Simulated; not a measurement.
Kinetic energies: the exact non-interacting value of the Kohn-Sham orbitals and orbital-free approximations, as 100 (|E| - |E exact|)/|E exact|, negative where the magnitude is too small. Species: Ar [Ar]; Rn33+ [Kr] 4d10 4f7; No+ [Rn] 5f14 7s1. Calculated with a radial shooting solver on a logarithmic mesh with Libxc functionals: non-relativistic Kohn-Sham, exchange-only B88, spin-polarised, spherical densities, point nucleus. Every spin shell is full or empty, so the densities are truly spherical. Functionals are evaluated on that one density, not self-consistently.

| functional | Ar | Rn33+ | No+ |
|---|---|---|---|
| exact (hartree) | 526.800 | 21308.8 | 32789.7 |
| Thomas-Fermi | -7.06 | -4.65 | -4.26 |
| von Weizsacker | -41.58 | -64.30 | -67.39 |
| TF + vW | +51.36 | +31.06 | +28.35 |
| TF + vW/9 | -0.57 | -0.68 | -0.63 |
| Perdew 92 | -0.55 | -0.67 | -0.63 |
| Pearson | -1.42 | -0.87 | -0.76 |
| LKT | +29.09 | +16.14 | +14.53 |
| PG1 | +23.45 | +12.63 | +11.30 |

Timing: 3 timed runs behind this took 0.19 to 0.5 s of wall time each, on one thread (processor not recorded).
